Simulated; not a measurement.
Values are calculated unless marked as measured or tabulated.
All-electron atom: Bk4+ in [Xe] 4f14 5d10 5f7 6s1 6p6 6d1 (not the ground configuration). Code: a radial shooting solver on a logarithmic mesh with Libxc functionals. Model: Dirac Kohn-Sham, B86b exchange with PBE correlation, spin-unpolarised, spherical densities, point nucleus; open shells are shared between the two j in proportion to 2j + 1. Some entries of the table are withheld. Estimate them.

| orbital | occ. | eigenvalue (eV) | <r^2> (bohr^2) | <1/r> (bohr^-1) |
|---|---|---|---|---|
| 1s1/2 | 2 | -132070.8 | 0.0002238 | 136.2 |
| 2s1/2 | 2 | -25212.64 | 0.003270 | 34.81 |
| 2p1/2 | 2 | -24341.84 | 0.002228 | 34.64 |
| 2p3/2 | 4 | -19338.59 | 0.003388 | 24.24 |
| 3s1/2 | 2 | -6508.203 | 0.02121 | 12.56 |
| 3p1/2 | 2 | -6114.633 | 0.01897 | 12.44 |
| 3p3/2 | 4 | -4945.596 | 0.02503 | 9.677 |
| 3d3/2 | 4 | -4340.365 | 0.01865 | 9.581 |
| 3d5/2 | 6 | -4111.052 | 0.02024 | 9.058 |
| 4s1/2 | 2 | -1745.917 | 0.09728 | (1) |
| 4p1/2 | 2 | -1566.266 | (2) | 5.265 |
| 4p3/2 | 4 | -1253.365 | (3) | 4.319 |
| 4d3/2 | 4 | -973.0682 | 0.1204 | 4.144 |
| 4d5/2 | 6 | -916.7241 | 0.1286 | 3.960 |
| 4f5/2 | 6 | (4) | 0.1185 | 3.713 |
| 4f7/2 | 8 | (5) | 0.1223 | 3.644 |
| 5s1/2 | 2 | -434.9850 | 0.4038 | 2.427 |
| 5p1/2 | 2 | -362.5689 | 0.4334 | 2.312 |
| 5p3/2 | 4 | -283.6762 | 0.5506 | 1.956 |
| 5d3/2 | 4 | -178.3215 | 0.6717 | (6) |
| 5d5/2 | 6 | -166.4843 | 0.7192 | (7) |
| 6s1/2 | 1 | -100.3111 | 1.849 | 1.047 |
| 6p1/2 | 2 | -77.8624 | 2.228 | 0.9431 |
| 6p3/2 | 4 | -63.4547 | 2.917 | 0.8007 |
| 5f5/2 | 3 | -51.9092 | 1.392 | 1.208 |
| 5f7/2 | 4 | -50.1722 | 1.455 | 1.180 |
| 6d3/2 | 0.4 | -36.9965 | 4.900 | 0.6088 |
| 6d5/2 | 0.6 | -35.5825 | 5.250 | 0.5858 |
| 7s1/2 | 0 | -33.8724 | 8.602 | 0.4621 |
| 7p1/2 | 0 | (8) | 10.91 | 0.4092 |
| 7p3/2 | 0 | (9) | 13.41 | 0.3662 |
| 6f5/2 | 0 | -16.5520 | 15.91 | 0.3318 |
| 6f7/2 | 0 | -16.4240 | 16.23 | 0.3291 |

Answer. 
(1) 4s1/2 <1/r> (bohr^-1): 5.386
(2) 4p1/2 <r^2> (bohr^2): 0.09646
(3) 4p3/2 <r^2> (bohr^2): 0.1228
(4) 4f5/2 eigenvalue (eV): -547.6312
(5) 4f7/2 eigenvalue (eV): -532.2995
(6) 5d3/2 <1/r> (bohr^-1): 1.741
(7) 5d5/2 <1/r> (bohr^-1): 1.670
(8) 7p1/2 eigenvalue (eV): -27.7163
(9) 7p3/2 eigenvalue (eV): -24.6704

Cost: the run behind this took 0.35 s of wall time on one thread (processor not recorded).
